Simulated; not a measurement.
`C#CN(C)[SiH3]` + `S[SiH2]S` → `CS[SiH2]S` + `C#CN[SiH3]`  (substitution at a C–N bond)

Calculated with an electronic-structure code (gas phase, PBE0-D4/def2-TZVP geometries, no zero-point term in ΔE). CBS: MP2 limit from def2 TZ/QZ plus the TZ coupled-cluster correction, frozen cores. Functionals use def2-TZVPP. One conformer a species, not always the lowest.

`C#CN(C)[SiH3]`:

```xyz
12

C     1.034    0.022   -2.307
C     0.611    0.010   -1.180
N     0.138    0.004    0.070
C     0.583   -1.082    0.937
Si   -1.198    1.050    0.472
H     1.414    0.043   -3.299
H     0.208   -2.051    0.594
H     0.220   -0.904    1.950
H     1.674   -1.118    0.961
H    -0.969    2.363   -0.173
H    -1.210    1.159    1.953
H    -2.507    0.505    0.020
```

`S[SiH2]S`:

```xyz
7

S     1.298    0.779    0.983
Si    0.070   -0.359   -0.345
S    -1.675   -0.982    0.698
H     1.916    1.441   -0.011
H    -0.233    0.480   -1.531
H     0.701   -1.629   -0.778
H    -2.076    0.269    0.984
```

`CS[SiH2]S`:

Z-matrix (Å, degrees):
```
C
S 1 1.815
H 1 1.090 2 110.6
H 1 1.089 2 106.8 3 -118.8
H 1 1.090 2 110.9 3 122.4
Si 2 2.118 1 99.9 3 -55.2
S 6 2.138 2 113.7 1 58.3
H 6 1.485 2 112.2 1 -57.8
H 6 1.482 2 104.7 1 -178.7
H 7 1.344 6 94.4 2 59.4
```

`C#CN[SiH3]`:

Cartesian coordinates in Å:
```
C -1.496 1.702 0.670
C -0.846 0.957 -0.014
N -0.101 0.105 -0.725
Si 0.953 -1.077 -0.002
H -2.075 2.366 1.265
H -0.181 0.177 -1.728
H 1.577 -1.788 -1.145
H 1.987 -0.420 0.834
H 0.184 -2.023 0.845
```

```
  level  ΔE (kJ/mol)
 B97M-V        -24.9
ωB97M-V        -25.0
```

(1) What does CCSD(T)/CBS give? (Estimate.)

(2) What do rigid-rotor, harmonic-oscillator terms from PBE0-D4/def2-TZVP frequencies (298.15 K, 1 bar) make of the CCSD(T)/CBS value? (Estimate.)

Largest T1 diagnostic among the species: 0.012.

## Answers

(1) The calculation gave: -24.7 kJ/mol. The listed levels differ from it by -0.2, -0.3 kJ/mol.

(2) The program gave: ΔZPE = +4.0 kJ/mol, ΔH = -20.2 kJ/mol, ΔS = 1 J/(mol·K), ΔG = -20.6 kJ/mol.

Leaving LDA and LC-ωPBE aside and taking each functional with its dispersion term where it has one, the values, not all of them listed here, spread over 4.3 kJ/mol, from PBE-D4 to CAM-B3LYP-D4. LDA lies +4.4 kJ/mol from PBE without D4. At CCSD(T), def2-SVP lies +14.7 kJ/mol from the extrapolated value and def2-TZVPP +4.1 kJ/mol.

CCSD(T)/CBS has its own doubt, a few kJ/mol and more with outer-core shells, so smaller differences from it don't rank the levels.

Wall-clock times of runs on species here (7 to 12 atoms): LC-wPBE/def2-TZVPP single point (3 runs), 2.4 to 3.5 s each; CCSD(T)/def2-SVP single point (4 runs), 2 to 6 s each; CAM-B3LYP-D4/def2-TZVPP single point (4 runs), 2.7 to 5 s each; B97M-V/def2-TZVPP single point (4 runs), 6.5 to 11 s each; PBE0-D4/def2-TZVP relaxation (4 runs), 21 to 43 s each; PBE0-D4/def2-TZVP vibrational analysis (4 runs), 75 s to 2.7 min each. They ran on 2 to 4 threads of AMD EPYC 7B13 or AMD EPYC 7R13 (where recorded). Some hosts were shared with other jobs. The program was a development build.
